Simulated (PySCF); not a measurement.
# Structure elucidation problem

The spectra below were simulated for a compound C5H7ClO.

1H NMR (500 MHz, computed): δ 6.74 (br s, 1H), 6.50 (br s, 1H), 4.43 (s, 2H), 2.47 (s, 3H).

13C{1H} NMR (computed): δ 202.0 (C), 150.9 (C), 133.9 (CH2), 51.5 (CH2), 28.5 (CH3).

Non-relativistic Hamiltonian, single conformer, no solvent, fast rotation and ring inversion assumed for equivalent nuclei. GIAO PBE0/pcSseg-1 shieldings; coordinates at the GFN2-xTB level; PySCF.

Referencing at the same level of theory: TMS for 1H, 13C.

**Question.** Which candidate is it?
A. ClCC1=CCOC1
B. CC(C)=CC(=O)Cl
C. CC(C)C(Cl)=C=O
D. C=C(CCl)C(C)=O
E. C=C(CC)C(=O)Cl

**Answer.** D. 

Rings plus π bonds: 2 (no ring in the answer). 5 carbon signals for 5 carbons: no two carbons are equivalent. Carbon types of the structure: 2 × C, 2 × CH2, 1 × CH3, which accounts for all hydrogens. δC 202.0: ketone carbonyl carbon; low-lying n→π* states of the double bond to the heteroatom give a large paramagnetic term (-262 ppm). δC 150.9: α carbon of a C=C–C=O unit; an sp2 carbon of a C=C bond. δC 133.9: β carbon of a C=C–C=O unit; conjugation with the carbonyl draws π density from the β position. δC 51.5: allylic sp3 CH2 bonded to Cl; pulled downfield by the heteroatom. δH 2.47: hydrogen on a methyl carbon α to a carbonyl; α to C=O.

The others: CC(C)=CC(=O)Cl would give 3 signals for carbon-bound and other non-exchanging H, not 4; ClCC1=CCOC1 has carbons computed at 145.1, 134.9, 82.5, 81.6, 45.1, with a different DEPT pattern; C=C(CC)C(=O)Cl has carbons computed at 176.4, 154.6, 144.3, 31.8, 17.8; CC(C)C(Cl)=C=O would give 4 carbon signals, not 5.

Carbons that carry Cl, above all several Cl atoms, come out too deshielded, partly because spin–orbit coupling is missing. Shifts are as computed. Against solution values, carbons near 30 ppm lie about +3 ppm off and those near 130 ppm about +5 ppm; carbons on Cl a further +6 ppm (rms about the fit 2.1 ppm; single classes can miss by 10 ppm). Of 1328 compounds with measured shifts, 309 miss one by over three times the rms of a fit or turn the order of signals round; such compounds aren't used in these exercises. Signals without a measured value on file couldn't be tested in this way; 1H shifts scatter by 0.2 ppm about their fit, and single ones miss by 0.5 ppm. No couplings were computed; multiplicities are counted from neighbouring protons, with m where these are inequivalent, close in shift, in a saturated or five-membered ring or joined by F or P, and br s for small geminal =CH2 splittings.

Time and hardware: 5 timed runs behind this (PBE0/pcSseg-1 NMR shielding; inputs of 14 atoms) needed 9.6 to 56 s of wall time each (median 23 s), on one thread of Arm Neoverse V2 or Intel Xeon Platinum 8375C (where recorded). Some hosts were shared, so the times are rough.
